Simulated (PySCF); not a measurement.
**Electron correlation in Rf⁹⁵⁺ (rutherfordium, charge +95)**

Starting occupation: [He] 2s2 2p5, 2p1/2 with m_j = -1/2, +1/2, 2p3/2 with m_j = -1/2, +1/2, +3/2. All numbers are calculated (PySCF 2.14, X2C-1e with screened-nucleus spin-orbit coupling, Gaussian nucleus, in an uncontracted even-tempered set (16 s from 100 bohr⁻², ratio 2.4; 14 p from 140 bohr⁻², ratio 2.4; 5 d from 450 bohr⁻², ratio 2.6; 4 f from 680 bohr⁻², ratio 2.6)). Frozen: nothing; 9 electrons correlated; the 26 highest virtual spinors left out.

MP2 pair energies summed by pair of shells (mhartree):

```tsv
pair	energy	share (%)
1s1/2-1s1/2	-98.06	19.4
2p1/2-2p3/2	-91.05	18.0
2p3/2-2s1/2	-67.06	13.3
2p3/2-2p3/2	-55.16	10.9
2p1/2-2s1/2	-48.60	9.6
1s1/2-2s1/2	-38.57	7.6
1s1/2-2p1/2	-34.19	6.8
2p1/2-2p1/2	-31.25	6.2
1s1/2-2p3/2	-21.84	4.3
2s1/2-2s1/2	-20.15	4.0
```

Total MP2 correlation energy: -505.93 mhartree.

At this charge the one-electron X2C treatment keeps the bare 1/r₁₂, with no two-electron picture change or Breit term. That inflates the 1s pair energies well beyond their four-component values.
